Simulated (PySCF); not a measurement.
hafnium atom (Hf), triplet (core potentials on Hf).

PySCF was given this input:
```python
from pyscf import gto, scf, dft

mol = gto.M(
    atom='''
Hf    0.00000000    0.00000000    0.00000000
''',
    basis='def2-tzvp',
    ecp={'Hf': 'def2-tzvp'},
    spin=2,
    verbose=4,
)

mf = dft.UKS(mol)
mf.xc = 'pbe0'
mf.kernel()
mf.analyze()
```

**Question.** What is the computed total energy (PBE0/def2-TZVP (PySCF))?

**Answer.** -47.8425 Eh

**Question.** Predict the dipole moment from PBE0/def2-TZVP.

**Answer.** 0.00 D

**Question.** What is the computed <S^2> (PBE0/def2-TZVP)?

**Answer.** 2.004

**Question.** Predict the number of basis functions from PBE0/def2-TZVP.

**Answer.** 40

**Question.** Estimate the HOMO energy that PBE0/def2-TZVP returns for this input.

**Answer.** -4.44 eV

These values belong to the state on which the SCF converged, which isn't shown to be the lowest.
